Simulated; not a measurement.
A set of 12 reactions (ligand exchange), with CCSD(T)/CBS values in kJ/mol:

```
                                                                         reaction      ΔE
                                           `N[SiH2]CO` + NH₃ → `N[SiH2]N` + CH₃OH   -72.1
                          `[SiH3]NB[SeH]` + `NB(F)F` → `FB(F)N[SiH3]` + `NB[SeH]`    -0.2
                        `ClB(Cl)[SiH2][GeH3]` + `BO` → `BO[SiH2][GeH3]` + `ClBCl`   -83.8
          `O=C=[N][Hf]([OH])([OH])[F]` + H–F → `[OH][Hf]([OH])([F])[F]` + `N=C=O`   -35.0
`O[SiH2][SiH2][GeH3]` + `N[SiH2][AlH2]` → `O[SiH2]N[SiH2][AlH2]` + `[SiH3][GeH3]`   -78.3
                          `ClB(Cl)[SiH2][GeH3]` + NH₃ → `N[SiH2][GeH3]` + `ClBCl`   -44.6
                  `[BH2][GeH2][Br]` + `C#C[SiH2]O` → `BO[SiH2]C#C` + `[GeH3][Br]`  -142.4
                  `N[Si@H](O)N[Si@@H](N)F` + CH₃SH → `CS[SiH](N)F` + `N[SiH](N)O`    21.2
                         `C[SiH2][GaH][Cl]` + CH₃SH → `C[S][GaH][Cl]` + `C[SiH3]`   -79.5
                              `O[B]([GeH3])CCl` + `OBF` → `FB[O][GeH3]` + `OBCCl`   -45.4
   `[SiH3]NB[SeH]` + `C[O][Ga]([OH])[Br]` → `C[O][Ga]([Br])[O][SiH3]` + `NB[SeH]`   -54.7
                `BN(C)[SiH2][SiH3]` + `O[SiH2]O` → `O[SiH2]O[SiH2][SiH3]` + `BNC`   -60.7
```

Isolated molecules relaxed with PBE0-D4/def2-TZVP; ΔE leaves out vibrations. CBS: MP2 limit from def2 TZ/QZ plus the TZ coupled-cluster correction, frozen cores. This one scheme is used for every species. DFT in def2-TZVPP. B3LYP here is the variant with VWN-RPA as its local correlation; programs differ in this. def2 core potentials past Kr. For Br, Ga, Ge, Hf, Se outer-core shells are correlated without core-valence functions, which leaves a few kJ/mol of doubt a bond. Scalar relativity is left out up to krypton. Each species was taken in one conformer, which may not be the lowest.

Question: Give the mean, mean absolute and largest difference (level minus CCSD(T)/CBS, kJ/mol) for: PBE-D4, PBE0-D4, ωB97X-V, B2PLYP, PBE, PBE0, B3LYP, SCS-MP2/def2-TZVPP, CCSD/def2-TZVPP, CCSD(T)/def2-TZVPP, HF/def2-QZVPP, MP2/def2-QZVPP, HF/CBS(def2), CCSD/CBS(def2). (An estimate is asked.)

Answer: Computed: 
```
             level   mean  mean absolute  largest
            PBE-D4    6.7           10.0     22.2
           PBE0-D4    4.2            5.8     14.3
           ωB97X-V   -2.2            3.5    -13.1
            B2PLYP   -4.6            4.6     -9.6
               PBE    5.0            9.5     19.3
              PBE0    2.5            5.6     13.7
             B3LYP   -4.7            6.2    -15.4
SCS-MP2/def2-TZVPP   -4.5            5.2    -11.8
   CCSD/def2-TZVPP   -1.6            3.1      5.6
CCSD(T)/def2-TZVPP    0.1            1.5      5.6
     HF/def2-QZVPP  -15.5           15.7    -32.0
    MP2/def2-QZVPP   -2.4            3.6     -7.5
      HF/CBS(def2)  -15.6           15.9    -32.3
    CCSD/CBS(def2)   -1.7            2.1     -4.9
```

The largest T1 diagnostic in the set is 0.018, for `N=C=O` (customary mark 0.02).

CCSD(T)/CBS is a level of theory with its own doubt, and the functionals carry their triple-zeta basis error, so these figures describe this set and don't rank the functionals.

Wall times of runs on species here (2 to 15 atoms): PBE-D4/def2-TZVPP single point (42 runs), 0.2 to 7 s each on 2 to 4 threads, plus one NVIDIA H100 GPU for 3 of the runs; PBE0-D4/def2-TZVPP single point (42 runs), 0.15 to 11 s each on 2 to 4 threads, plus one NVIDIA H100 GPU for 3 of the runs; CCSD(T)/def2-QZVPP single point (9 runs), 0.75 to 87 s each on 2 to 4 threads, plus one NVIDIA H100 GPU for 2 of the runs; MP2/def2-QZVPP single point (32 runs), 3.9 to 43 s each on 2 to 4 threads, plus one NVIDIA H100 GPU for 5 of the runs; CCSD(T)/def2-TZVPP single point (42 runs), 0.25 s to 18 min each on 2 to 4 threads, plus one NVIDIA H100 GPU for 6 of the runs; PBE0-D4/def2-TZVP vibrational analysis (31 runs), 1.2 s to 9.2 min each on 2 to 4 threads, plus one NVIDIA H100 GPU for one of the runs. They ran on various AMD EPYC, Arm Neoverse and Intel Xeon processors (where recorded). Some hosts and some GPUs were shared with other jobs. The program was a development build.
